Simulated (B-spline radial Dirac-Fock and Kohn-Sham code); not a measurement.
## Ionisation cross sections of Th by electron impact

System: atomic thorium in the configuration [Rn] 6d2 7s2.

Level of theory: the relativistic binary-encounter-Bethe (RBEB) model with Dirac-Fock orbital kinetic energies; direct ionisation only; a radial B-spline solver. For shells bound by less than 100 eV the term U + B of the denominator is divided by n when n is 3 or more, and by 2 for n = 1, 2 in singly charged ions. Excitation-autoionisation and multiple ionisation are left out; it is a semi-empirical estimate, least reliable for totals near the maximum.

Orbital inputs (open shells are filled statistically over j, and the NIST value is set on the highest orbital of the configuration average):

```
subshell    N    B (eV)             source of B    U (eV)
      1s    2  109651.0          tabulated edge  162881.2
      2s    2   20472.0          tabulated edge   40287.8
   2p1/2    2   19693.0          tabulated edge   40095.6
   2p3/2    4   16300.0          tabulated edge   26171.5
      3s    2    5182.0          tabulated edge   12894.3
   3p1/2    2    4830.0          tabulated edge   12700.5
   3p3/2    4    4046.0          tabulated edge    9211.5
   3d3/2    4    3491.0          tabulated edge    8994.5
   3d5/2    6    3332.0          tabulated edge    8328.3
      4s    2    1330.0          tabulated edge    4363.1
   4p1/2    2    1168.0          tabulated edge    4198.6
   4p3/2    4     966.4          tabulated edge    3174.1
   4d3/2    4     712.1          tabulated edge    2917.4
   4d5/2    6     675.2          tabulated edge    2717.4
   4f5/2    6     342.4          tabulated edge    2327.0
   4f7/2    8     333.1          tabulated edge    2259.5
      5s    2     290.0          tabulated edge    1269.9
   5p1/2    2     229.0          tabulated edge    1154.6
   5p3/2    4     204.3           Dirac-Fock −ε     880.2
   5d3/2    4     108.3           Dirac-Fock −ε     682.6
   5d5/2    6     101.2           Dirac-Fock −ε     632.3
      6s    2     56.22           Dirac-Fock −ε     296.6
   6p1/2    2     35.85           Dirac-Fock −ε     239.7
   6p3/2    4     27.27           Dirac-Fock −ε     172.3
   6d3/2  0.8      6.31  NIST ionisation energy     70.14
   6d5/2  1.2      6.31  NIST ionisation energy     62.68
      7s    2      6.31  NIST ionisation energy     36.81
```

Inner-shell cross sections in barn (the model is not trusted for the total of d- and f-block atoms):

```
T (eV)     K    L1     L2    L3    M4    M5
  5000     –     –      –     –  1050  2000
 10000     –     –      –     –  2800  4790
 15000     –     –      –     –  3240  5420
 20000     –     –  0.614  31.3  3300  5470
 30000     –  18.1   21.4  99.1  3130  5130
 50000     –  40.6   44.8   158  2690  4350
100000     –  55.3   59.4   182  2020  3240
200000  1.15  57.5   61.1   174  1520  2430
300000  2.05  57.1   60.5   168  1340  2130
 1e+06  4.71  61.8   64.9   172  1160  1840
```

Values without a named source are computed, but for edge energies of neutral atoms, which are taken from tables.
